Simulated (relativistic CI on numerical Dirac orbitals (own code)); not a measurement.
Computed by Dirac-Coulomb-Breit CI, KLI orbitals optimised for each configuration, model QED, unscaled Slater integrals (own radial code, finite nucleus).

The strongest absorption lines from the ground level of an ion, among the configurations computed and to levels below about 7080 eV (vacuum wavelength in Å, gf): 2.0440 (0.34), 2.5518 (1.3), 2.6027 (0.12), 2.7215 (4.8), 2.8614 (3.8), 3.1672 (0.39), 3.3374 (0.29), 3.5336 (0.22).

Problem. Which ion is it?
A. Cf72+
B. Cf70+
C. Rn58+
D. Ds82+

Solution. B. Cf70+ has 28 electrons and the ground level 3s2.3p6.3d10 1S_0; the strongest line goes to 3s2.3p6.3d9.4f 1P°_1. The pattern of lines fixes the number of electrons, and along that sequence the line energies rise steadily with the charge (about as its square where n changes within one kind of shell, about linearly where n is kept but much faster in heavy ions where fine structure, which grows about as Z⁴, sets the gap, and irregularly where shells cross), which fixes Z. Configurations outside the model, such as inner-shell arrays, can give stronger lines. At this charge energies of transitions that change n are usually good to better than 1 %, and those within a shell (Δn = 0) to a few per cent.

LS names give the leading component of a level, which can be under half, so a name can repeat, a term be missing and a line seem to break the LS rules.

The run behind this took 1.5 s of wall time on one thread (processor not recorded).
